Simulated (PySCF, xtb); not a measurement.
Al(H)3(OMe2) (C₂H₉AlO), SMILES COC.[AlH3] (of its parts, which are bonded in the computed structure), neutral, multiplicity 1.

xtb with GFN2-xTB at its own geometry gives an orbital gap of 6.23 eV and a dipole moment of 5.51 D.

Coordinates come from a B3LYP-D3(BJ)/def2-SVP optimisation. The structure was generated by enumeration; whether it is a known compound was not checked.

Question: What does PySCF with B3LYP/def2-TZVP give? (The exact figures need the calculation; the answer reports its results.)

Answer: gap 7.10 eV (levels -7.18 and -0.08 eV), dipole 5.13 D.
